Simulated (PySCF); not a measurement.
Intended: tetraarsenic (As₄), singlet, geometry from GFN2-xTB, BLYP/STO-3G (PySCF).

The PySCF input:
```python
from pyscf import gto, scf, dft

mol = gto.M(
    atom='''
As   -0.98818600    0.08569794   -1.07294968
As    0.66338791    1.29259141    0.15556555
As    0.99228668   -1.01989496   -0.33205142
As   -0.66748859   -0.35839439    1.24943554
''',
    basis='sto-3g',
    verbose=4,
)

mf = dft.RKS(mol)
mf.xc = 'blyp'
mf.disp = 'd3-bj'
mf.kernel()
```

It wrote (shortened):

```
number of NR cGTOs = 72
basis = sto-3g
ecp = {}

******** <class 'pyscf.dft.rks.RKS'> ********
method = RKS
initial guess = minao
damping factor = 0
level_shift factor = 0
DIIS = <class 'pyscf.scf.diis.CDIIS'>
diis_start_cycle = 1
diis_space = 8
diis_damp = 0
SCF conv_tol = 1e-09
SCF conv_tol_grad = None
SCF max_cycles = 50
direct_scf = True
direct_scf_tol = 1e-13
XC library pyscf.dft.libxc version 7.1.2
    S. Lehtola, C. Steigemann, M. J. T. Oliveira, and M. A. L. Marques,  SoftwareX 7, 1–5 (2018)
XC functionals = blyp
    A. D. Becke,  Phys. Rev. A 38, 3098 (1988)
    C. Lee, W. Yang, and R. G. Parr,  Phys. Rev. B 37, 785 (1988)
    B. Miehlich, A. Savin, H. Stoll, and H. Preuss,  Chem. Phys. Lett. 157, 200 (1989)
radial grids:
    Treutler-Ahlrichs [JCP 102, 346 (1995); DOI:10.1063/1.469408] (M4) radial grids

becke partition: Becke, JCP 88, 2547 (1988); DOI:10.1063/1.454033
pruning grids: <function nwchem_prune>
grids dens level: 3
symmetrized grids: False
atomic radii adjust function: <function treutler_atomic_radii_adjust>
small_rho_cutoff = 0
Set gradient conv threshold to 3.16228e-05
Initial guess from minao.
tot grids = 81696
Traceback (most recent call last):
  File "input.py", line 17, in <module>
  File "<string>", line 2, in kernel
  File "site-packages/pyscf/scf/hf.py", line 2099, in scf
  File "site-packages/pyscf/scf/hf.py", line 133, in kernel
  File "site-packages/pyscf/scf/hf.py", line 311, in energy_tot
  File "site-packages/pyscf/scf/dispersion.py", line 256, in check_disp
ValueError: Unknown dispersion version d3-bj.
```

Question: Why isn't this the intended calculation, and what should change?

Answer: The dispersion key is misspelt. The program stops before any SCF cycle: `ValueError: Unknown dispersion version d3-bj.`. Mend: drop it, as the mended run does, or spell it d3bj.
```diff
 mf.xc = 'blyp'
-mf.disp = 'd3-bj'
 mf.kernel()
```
The mended run converges to -8842.04808 Eh.
